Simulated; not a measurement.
All-electron atom: Po81+ in [He] 2s1 (the NIST ground configuration).

All-electron calculation, scalar-relativistic Kohn-Sham, LDA (Slater exchange, VWN5 correlation), spin-polarised, spherical densities, finite nucleus; open shells are filled with parallel spins first (spin-orbit coupling, left out, can overturn this in heavy ions); Fermi nuclear charge, rms radius 5.5628 fm. Program: a radial shooting solver on a logarithmic mesh with Libxc functionals.

Energy parts (hartree):
total: -8778.8856
kinetic: 10995.1034
electron-nucleus: -19882.7325
Hartree: 171.6529
exchange-correlation: -62.9093

Orbitals (lengths in bohr, moments of r in powers of bohr):
1s up: occ. 1; eigenvalue (hartree) -3831.664; <r> 0.01549; <1/r> 105.4
1s down: occ. 1; eigenvalue (hartree) -3830.386; <r> 0.01548; <1/r> 105.4
2s up: occ. 1; eigenvalue (hartree) -966.0385; <r> 0.06275; <1/r> 25.92
2s down: occ. 0; eigenvalue (hartree) -961.1592; <r> 0.06279; <1/r> 25.92

The highest occupied level is 2s up at -26287 eV. The density falls to 0.001 e/bohr^3 at r = 0.24 bohr. For comparison, the ionisation energy in NIST's Atomic Spectra Database is 26390.4 eV (theoretical). In exact Kohn-Sham theory the highest level is minus the ionisation energy; the functional's error, spin-orbit coupling or QED terms that a run lacks, the filling of open shells and the uncertainty of a tabulated value can all part the two. Summed over all electrons, <r^2> = 0.005322 bohr^2, which gives a Langevin (diamagnetic) susceptibility term of -0.00422 x 10^-6 cm^3/mol. The spin density at the nucleus is 232143 e/bohr^3 (1s 324, 2s 231820).

The calculation behind this took 0.03 s on one thread (processor not recorded).
